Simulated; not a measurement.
Neutral thorium: order these configurations by energy. Calculated with a radial shooting solver on a logarithmic mesh with Libxc functionals: scalar-relativistic Kohn-Sham, PBE, spin-polarised, spherical densities, finite nucleus; Fermi nuclear charge, rms radius of each element as measured or else 0.836 A^(1/3) + 0.57 fm. Open shells are filled with parallel spins first. [Rn] 5f1 6d1 7s2; [Rn] 5f1 6d2 7s1; [Rn] 6d1 7s2 7p1; [Rn] 6d2 7s1 7p1; [Rn] 6d2 7s2; [Rn] 6d3 7s1.

Answer. From the lowest, in eV above it: [Rn] 6d2 7s2 0.000; [Rn] 6d3 7s1 0.162; [Rn] 5f1 6d1 7s2 0.304; [Rn] 5f1 6d2 7s1 1.067; [Rn] 6d2 7s1 7p1 2.252; [Rn] 6d1 7s2 7p1 2.405.

Cost: 6 timed runs behind this took 0.58 to 5.8 s of wall time each (median 0.62 s), on one thread (processor not recorded).
